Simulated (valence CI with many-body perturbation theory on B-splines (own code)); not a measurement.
## Level structure of Pa84+

Calculated by valence CI with perturbative core correlation (CI+MBPT): five valence electrons over a frozen Dirac-Fock core [He], a basis of 11 s, 11 p, 10 d, 8 f, 5 g, 2 h functions for each j, with the one-electron correlation potential Σ1 (screened to all orders), the two-electron term Σ2, the three-electron term Σ3, Breit, model QED; selected single and double excitations, second order for the rest, scaled by the run's own slope (own B-spline code, finite nucleus).

No measured spectrum was set against this ion. As an estimate, large intervals hold to a few tenths of a per cent, small ones and those within an open d or f shell to about a per cent. Among the levels kept, up to 7300 cm⁻¹ of a level comes from second order outside the variational space, and about a tenth of that is noise between levels of different J, which matters for small intervals.

Levels 181 to 212 of 212, with energies above the lowest level, (2s^2 2p1/2^2 2p3/2) J=3/2. "Leading %" is the weight of the configuration and term that name the level; weights of strongly mixed levels are sums over their largest components and can fall short, so below about 35 % the name and the second component can differ from the true leading terms, or belong to a minority configuration. In the jj column 3d3/2^4 stands for four electrons in 3d with j = 3/2.

| No. | Configuration | Term | J | E (× 10³ cm⁻¹) | Leading % | g | Leading jj | Second component |
| --- | --- | --- | --- | --- | --- | --- | --- | --- |
| 181 | 2s2p³3d | ²P° | 1/2 | 183500 | 44 | 0.915 | 2s 2p1/2 2p3/2^2 3d3/2 (97 %) | 17 % 2s2p³3d ²S° |
| 182 | 2s2p³3d | ²D° | 3/2 | 183530 | 31 | 1.140 | 2s 2p1/2 2p3/2^2 3d3/2 (98 %) | 14 % 2s2p³3d ²P° |
| 183 | 2s2p³3d | ²D° | 3/2 | 183570 | 41 | 1.000 | 2s 2p1/2 2p3/2^2 3d3/2 (99 %) | 22 % 2s2p³3d ²P° |
| 184 | 2s2p³3d | ²P° | 1/2 | 183650 | 40 | 0.817 | 2s 2p1/2 2p3/2^2 3d3/2 (99 %) | 29 % 2s2p³3d ⁴D° |
| 185 | 2s2p³3d | ⁶D° | 9/2 | 183870 | 51 | 1.341 | 2s 2p1/2 2p3/2^2 3d5/2 (100 %) | 25 % 2s2p³3d ⁴G° |
| 186 | 2s2p³3d | ⁴D° | 7/2 | 183930 | 45 | 1.351 | 2s 2p1/2 2p3/2^2 3d5/2 (100 %) | 28 % 2s2p³3d ⁶D° |
| 187 | 2s²2p²4s | ⁴P | 3/2 | 183940 | 86 | 1.640 | 2s^2 2p1/2 2p3/2 4s (99 %) | 13 % 2s²2p²4s ²P |
| 188 | 2s²2p²4s | ²P | 1/2 | 183970 | 66 | 1.273 | 2s^2 2p1/2 2p3/2 4s (99 %) | 33 % 2s²2p²4s ⁴P |
| 189 | 2s²2p²4s | ²D | 5/2 | 184080 | 66 | 1.283 | 2s^2 2p1/2 2p3/2 4s (99 %) | 34 % 2s²2p²4s ⁴P |
| 190 | 2s²2p²4s | ²D | 3/2 | 184100 | 65 | 0.921 | 2s^2 2p1/2 2p3/2 4s (99 %) | 32 % 2s²2p²4s ²P |
| 191 | 2s2p³3d | ⁴D° | 1/2 | 184240 | 52 | 0.735 | 2s 2p1/2 2p3/2^2 3d5/2 (96 %) | 25 % 2s2p³3d ²P° |
| 192 | 2s2p³3d | ⁴G° | 11/2 | 184250 | 100 | 1.228 | 2s 2p1/2 2p3/2^2 3d5/2 (100 %) |  |
| 193 | 2s2p³3d | ⁴F° | 9/2 | 184290 | 70 | 1.223 | 2s 2p1/2 2p3/2^2 3d5/2 (100 %) | 28 % 2s2p³3d ²G° |
| 194 | 2s2p³3d | ⁴D° | 5/2 | 184320 | 44 | 1.306 | 2s 2p1/2 2p3/2^2 3d5/2 (98 %) | 16 % 2s2p³3d ²F° |
| 195 | 2s2p³3d | ⁴D° | 3/2 | 184370 | 43 | 1.194 | 2s 2p1/2 2p3/2^2 3d5/2 (95 %) | 21 % 2s2p³3d ²D° |
| 196 | 2s²2p²4p | ⁴P° | 1/2 | 184410 | 49 | 1.706 | 2s^2 2p1/2 2p3/2 4p1/2 (99 %) | 28 % 2s²2p²4p ⁴D° |
| 197 | 2s²2p²4p | ⁴D° | 3/2 | 184450 | 56 | 1.124 | 2s^2 2p1/2 2p3/2 4p1/2 (96 %) | 19 % 2s²2p²4p ²D° |
| 198 | 2s²2p²4p | ²F° | 5/2 | 184560 | 50 | 1.018 | 2s^2 2p1/2 2p3/2 4p1/2 (98 %) | 30 % 2s²2p²4p ²D° |
| 199 | 2s2p³3d | ²S° | 1/2 | 184600 | 50 | 1.523 | 2s 2p1/2 2p3/2^2 3d5/2 (96 %) | 27 % 2s2p³3d ²P° |
| 200 | 2s2p³3d | ²F° | 7/2 | 184620 | 49 | 1.171 | 2s 2p1/2 2p3/2^2 3d5/2 (99 %) | 32 % 2s2p³3d ⁴D° |
| 201 | 2s2p³3d | ²P° | 3/2 | 184670 | 33 | 1.299 | 2s 2p1/2 2p3/2^2 3d5/2 (57 %) | 12 % 2s²2p²4p ²P° |
| 202 | 2s2p³3d | ²P° | 3/2 | 184700 | 21 | 1.297 | 2s^2 2p1/2 2p3/2 4p1/2 (58 %) | 16 % 2s²2p²4p ²D° |
| 203 | 2s2p³3d | ²D° | 5/2 | 184750 | 51 | 1.188 | 2s 2p1/2 2p3/2^2 3d5/2 (98 %) | 22 % 2s2p³3d ⁴P° |
| 204 | 2s2p³3d | ⁴P° | 5/2 | 185200 | 31 | 1.279 | 2s 2p1/2 2p3/2^2 3d5/2 (100 %) | 30 % 2s2p³3d ⁴D° |
| 205 | 2s2p³3d | ⁴D° | 7/2 | 185330 | 51 | 1.225 | 2s 2p1/2 2p3/2^2 3d5/2 (97 %) | 12 % 2s2p³3d ²G° |
| 206 | 2s2p³3d | ⁴D° | 5/2 | 185400 | 36 | 1.259 | 2s 2p1/2 2p3/2^2 3d5/2 (98 %) | 34 % 2s2p³3d ²D° |
| 207 | 2s2p³3d | ²G° | 9/2 | 185400 | 81 | 1.103 | 2s 2p1/2 2p3/2^2 3d5/2 (100 %) | 13 % 2s2p³3d ⁴G° |
| 208 | 2s2p³3d | ²F° | 7/2 | 185450 | 56 | 1.125 | 2s 2p1/2 2p3/2^2 3d5/2 (99 %) | 16 % 2s2p³3d ²G° |
| 209 | 2s²2p²6s | ⁴P | 1/2 | 185490 | 45 | 1.995 | 2s^2 2p1/2^2 6s (100 %) | 33 % 2s²2p²6s ²S |
| 210 | 2s2p³3d | ²F° | 7/2 | 185510 | 47 | 1.187 | 2s 2p1/2 2p3/2^2 3d5/2 (100 %) | 29 % 2s2p³3d ⁴F° |
| 211 | 2s2p³3d | ²D° | 3/2 | 185570 | 49 | 0.984 | 2s 2p1/2 2p3/2^2 3d5/2 (99 %) | 21 % 2s2p³3d ²P° |
| 212 | 2s2p³3d | ²F° | 5/2 | 185590 | 39 | 1.088 | 2s 2p1/2 2p3/2^2 3d5/2 (100 %) | 26 % 2s2p³3d ²D° |

Timing: the calculation behind this took 2.3 min of wall time on one thread of Arm Neoverse V1. The host was shared with other jobs, which can slow a run.
